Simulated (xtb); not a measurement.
Here is a job for xtb.
```
$ xtb mol.xyz --gfn 2 --chrg -1 --vomega --json

# file mol.xyz
5

O     -0.30337657     1.37094129     0.14916757
S     -0.22682072    -0.02602722    -0.35122204
O     -0.98528832    -0.96344190     0.49967529
O      1.51716200    -0.40113072    -0.00777511
H      1.80115449     0.36548603     0.49101065
```

Problem. Predict the vertical ionisation energy (with the method's empirical shift) from GFN2-xTB (xtb 6.7.1).

Solution. 3.52 eV

Problem. Give the vertical electron affinity (with the method's empirical shift) at the level GFN2-xTB.

Solution. -8.97 eV. This is for adding an electron to the anion. The dianion isn't bound, and only the method's small basis holds the extra electron on the molecule, so the size of this value isn't physical.
